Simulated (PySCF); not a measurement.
**Telling isomers of C6H10FNSi2 apart by NMR**

Averaged over atoms made equivalent by symmetry, fast rotation or ring inversion, no solvent, a single conformation, relativity neglected. Geometry from GFN2-xTB; σ from GIAO-PBE0/pcSseg-1; PySCF 2.14.

Referencing at the same level of theory: ¹H and ¹³C against TMS. Splittings of carbon signals by F and P are missing where no couplings were computed. Where no couplings were computed, multiplicities follow the n + 1 count of equivalent neighbours, and m marks all less simple cases (inequivalent or close neighbours, rings, F or P nearby). Shifts are as computed. Against solution values, carbons near 30 ppm lie about +3 ppm off and those near 130 ppm about +5 ppm. Of 1211 compounds with measured shifts, 218 miss one by over three times the rms of a fit or turn the order of signals round; such compounds aren't used in these exercises.

(1) Tabulate the signals of `C[SiH2][Si@H](F)c1ccccn1`, `C[SiH2][Si@H](F)c1ccncc1` and their relative energies.

(2) What is the quickest way to tell C[SiH2][Si@H](F)c1ccccn1 from C[SiH2][Si@H](F)c1ccncc1?

Answers

(1) 
```json
{"SMILES": "C[SiH2][Si@H](F)c1ccccn1", "carbon types": "1×C 4×CH 1×CH3", "δC": "172.7, 155.0, 140.5, 135.9, 128.5, -10.0", "δH": "9.02 (d, 1H), 8.07 (m, 1H), 7.99 (m, 1H), 7.41 (m, 1H), 6.01 (m, 1H), 4.10 (m, 1H), 3.99 (m, 1H), 0.51 (m, 3H)", "E rel. (kcal/mol)": "0.0"}
{"SMILES": "C[SiH2][Si@H](F)c1ccncc1", "carbon types": "1×C 4×CH 1×CH3", "δC": "155.2, 150.1, 131.6, -10.9", "δH": "9.04 (d, 2H), 7.44 (m, 2H), 6.15 (m, 1H), 4.07 (m, 1H), 4.07 (m, 1H), -0.05 (m, 3H)", "E rel. (kcal/mol)": "1.6"}
```

Energies are electronic energies at PBE0/pcSseg-1 on these geometries, without zero-point or thermal terms, each for the one conformer computed, which needn't be the lowest.

(2) Count the carbon signals: 6 against 4. The first has a substituted aromatic carbon next to a ring nitrogen (C) at 172.7 ppm, the second a substituted aromatic carbon (C) at 150.1 ppm. Their most deshielded carbons lie at 172.7 and 155.2 ppm.

Time and hardware: two timed runs behind this (PBE0/pcSseg-1 NMR shielding; inputs of 20 atoms) needed 1.9 min of wall time each, on one thread of Arm Neoverse N1. The hosts were shared with other jobs.
